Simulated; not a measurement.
`CCB(C)O` + HBr → `CB(O)Br` + `CC` at 700 K and 1 bar (ligand exchange at a B–C bond).

Computed with an electronic-structure code on PBE0-D4/def2-TZVP structures; ΔE is electronic, products minus reactants. CCSD(T)/CBS adds triple-zeta CCSD(T) − MP2 to the extrapolated MP2 energy (def2 sets, frozen cores). This one scheme is used for every species. For Br outer-core shells are correlated without core-valence functions, which leaves a few kJ/mol of doubt a bond. Scalar relativity is left out up to krypton. Each species was taken in one conformer, which may not be the lowest.

| species | CCSD(T)/CBS energy (Eh) | H − E (kJ/mol) | S (J/(mol·K)) |
| --- | --- | --- | --- |
| `CCB(C)O` | -219.62144 | 404.2 | 475.6 |
| HBr | -2573.91920 | 36.5 | 223.7 |
| `CB(O)Br` | -2713.85644 | 207.4 | 403.6 |
| `CC` | -79.71954 | 238.1 | 289.3 |

H − E and S are ideal-gas, rigid-rotor, harmonic terms from PBE0-D4/def2-TZVP, for one conformer and one mirror image of each species. 1 Eh = 2625.50 kJ/mol, R = 8.31446 J/(mol·K).

Task: By hand: ΔE, ΔH, ΔS and ΔG.

Result: ΔE = (-2713.85644) + (-79.71954) − (-219.62144) − (-2573.91920) = -0.03534 Eh = -92.8 kJ/mol. Δ(H − E) = 207.4 + 238.1 − 404.2 − 36.5 = 4.8, so ΔH = -88.0 kJ/mol. ΔS = 403.6 + 289.3 − 475.6 − 223.7 = -6.4 J/(mol·K). ΔG = -88.0 − 700 × (-6.4)/1000 = -83.5 kJ/mol.

Task: By hand: the equilibrium constant, and the temperature at which ΔG would vanish if ΔH and ΔS stayed fixed.

Result: log₁₀ K = −ΔG/(RT ln 10) = 6.2. ΔG = 0 at ΔH/ΔS = 13750 K, far beyond where these terms or the molecules hold.

The number of gas molecules stays the same, so ΔS is small and ΔH decides. A doubt of 5 kJ/mol in ΔE shifts log₁₀ K by 0.4 here. Other conformers and mirror images would add mixing entropy, several J/(mol·K) or more a flexible species. Modes under 60 cm⁻¹, often nearly free rotors, make the harmonic entropy too high. These are equilibria of isolated gas molecules and say nothing of rates. Largest T1 diagnostic: 0.011 (customary marks: 0.02 for closed shells, 0.045 for open ones).

Wall-clock times of runs on species here (2 to 14 atoms): PBE0-D4/def2-TZVP relaxation (4 runs), 2.5 to 35 s each; PBE0-D4/def2-TZVP vibrational analysis (4 runs), 3.5 s to 3.1 min each. They ran on 2 to 4 threads of AMD EPYC 7R13 or Arm Neoverse V2 (where recorded). Some hosts were shared with other jobs. The program was a development build.
